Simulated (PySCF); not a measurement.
C2H5Te, charge +1, singlet, geometry from GFN2-xTB (a state made from the parent by changing its charge) (all electrons, no relativity), atoms displaced at random by about 0.02 Å a coordinate. Base run: HF/STO-3G in PySCF.

The PySCF input:
```python
from pyscf import gto, scf
from pyscf.geomopt import geometric_solver

mol = gto.M(
    atom='''
C     1.61402765   -0.01986827   -0.74256776
Te   -0.01763951   -0.05393167    0.33928693
C    -1.39244037    0.31094542   -1.24248913
H     2.55424453   -0.18295263   -0.23488986
H     1.65213378    0.13803190   -1.83059184
H    -1.97947479    1.21429392   -0.97715543
H    -0.88776747    0.40343114   -2.15821556
H    -2.10764426   -0.53346162   -1.25993445
''',
    basis='sto-3g',
    charge=1,
    verbose=3,
)

def method(m):
    mf = scf.RHF(m)
    return mf

conv, mol_eq = geometric_solver.kernel(method(mol), maxsteps=100)
print('optimisation converged:', conv)
print(mol_eq.tostring(format='xyz'))
mf = method(mol_eq)
mf.kernel()
```

The base run was repeated with changes; each row names its change, and settings that it needs were set with it.

```
change                          ΔE vs base (µEh)  optimiser steps  core-seconds (rough)
------------------------------  ----------------  ---------------  --------------------
base                                         0.0                8                    10
convergence_set = TURBOMOLE                  0.0                8                    20
convergence_set = GAU_TIGHT                  0.0               11                    30
convergence_set = NWCHEM_LOOSE               0.0                8                    10
coordsys = dlc                               0.0                8                    20
coordsys = cart                              0.2               20                    40
coordsys = prim                              0.1                7                    20
```
